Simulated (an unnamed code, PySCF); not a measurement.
Noncovalent pair: H2O (SMILES O) (first 3 atoms) with CHF3 (SMILES FC(F)F); geometry from B3LYP-D3(BJ)/def2-TZVP, rigid monomers moved along the line of their centres of mass till O1···H8 is 2.51 Å.
(charge 0, multiplicity 1):
```xyz
8

O      0.2083    -0.0571     0.0333
H      0.3308     0.7735    -0.4386
H      0.6940    -0.7178    -0.4716
F      0.6197     1.1388     3.9952
C      0.2282    -0.0916     3.6177
F     -0.8950    -0.3952     4.2896
F      1.1835    -0.9631     3.9879
H      0.0680    -0.1304     2.5411
```

Monomers are frozen at their geometry in the pair; levels with a basis set take the counterpoise correction. Rows marked so take none.

Cores are frozen in the correlated methods. CBS(a, b) extrapolates the correlation energy as X⁻³ and adds the Hartree–Fock energy of set b. Rows in 6-31G* carry no dispersion term and start afresh at each structure (6-31G* with six Cartesian d functions). MP2/6-31G* freezes PySCF's default core.

Run with the unnamed code (Gaussian basis) for Hartree–Fock, density functionals and correlated methods; PySCF for 6-31G* rows. Values without a source in brackets are computed.

Question: What is the computed interaction energy (wB97X-V/def2-TZVPPD)?

Answer: -3.2 kcal/mol

The unnamed code is a first-principles code.
